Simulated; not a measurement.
The numbers below are computed, except where a source is named.
No4+, 98 electrons, occupied as [Hg] 5f12 6p4 6d2 (not the ground configuration). Code: a radial shooting solver on a logarithmic mesh with Libxc functionals. Model: Dirac Kohn-Sham, Wu-Cohen GGA, spin-unpolarised, spherical densities, finite nucleus; open shells fill j = l - 1/2 first; Fermi nuclear charge, rms radius 5.9 fm (estimated from 0.836 A^(1/3) + 0.57 fm).

Radial electron density D(r) = 4 pi r^2 rho(r):

r (bohr),D(r) (e/bohr)
0.00145,62.03
0.001965,84.11
0.002684,110.4
0.003638,136.8
0.00497,158.9
0.006736,169.2
0.009202,164.4
0.01247,151.0
0.01704,147.0
0.02309,167.9
0.03155,198.2
0.04275,195.3
0.05841,167.6
0.07916,180.4
0.1081,199.9
0.1466,151.3
0.2002,138.2
0.2714,146.8
0.3707,82.63
0.5024,55.31
0.6864,49.72
0.9302,30.05
1.271,15.25
1.722,6.219
2.353,1.621
3.189,0.2668
4.357,0.01918
5.904,0.0003963

D(r) has 5 maxima, at r = 0.00712, 0.0361, 0.102, 0.247, 0.544 bohr, and minima at 0.0155, 0.0633, 0.178, 0.523 bohr, inside which lie 2.13, 10.74, 30.24, 64.72 electrons.

The run behind this needed 0.29 s (wall time) on one thread of Arm Neoverse N1. The host was shared, so the time is rough.
